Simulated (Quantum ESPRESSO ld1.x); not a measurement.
Question: These are the eigenvalues of the occupied orbitals of an atom or ion with whole-number occupations (eV). Method: scalar-relativistic Kohn-Sham, exchange-only LDA, spin-polarised, spherical densities, point nucleus; computed with ld1.x of Quantum ESPRESSO 7.5.

orbital  eigenvalue
1s up      -93231.7
1s down    -93231.7
2s up      -16839.4
2s down    -16839.3
2p up      -14367.6
2p down    -14367.6
3s up      -4097.44
3s down    -4097.42
3p up      -3394.09
3p down    -3394.08
3d up      -2698.56
3d down    -2698.54
4s up      -963.262
4s down    -963.241
4p up      -732.892
4p down    -732.869
4d up      -473.231
4d down    -473.206
4f up      -187.980
4f down    -187.952
5s up      -186.765
5s down    -186.707
5p up      -120.928
5p down    -120.853
5d up      -47.9623
5d down    -47.7502
6s up      -30.7720
6s down    -29.8542
6p up      -17.7482
7s up       -7.1953
7s down     -6.9255

Which element is it, and in what charge state? The configuration may be excited. Open shells, if any, are filled with parallel spins first.

Answer: Z = 84, polonium, charge +1: Po+ in [Hg] 6p1 7s2. The list shows which subshells hold electrons but not how many an open one holds; the 1s level, -3426.2 hartree, gives Z - s = 82.8 by -(Z - s)^2/2, which with screening and relativity narrows Z to a few neighbours, and the depths of the outer levels then fix element, charge and occupations together.

The run behind this needed 1.4 s (wall time) on one thread of Intel Xeon at 2.6 GHz. The host was shared, so the time is rough.
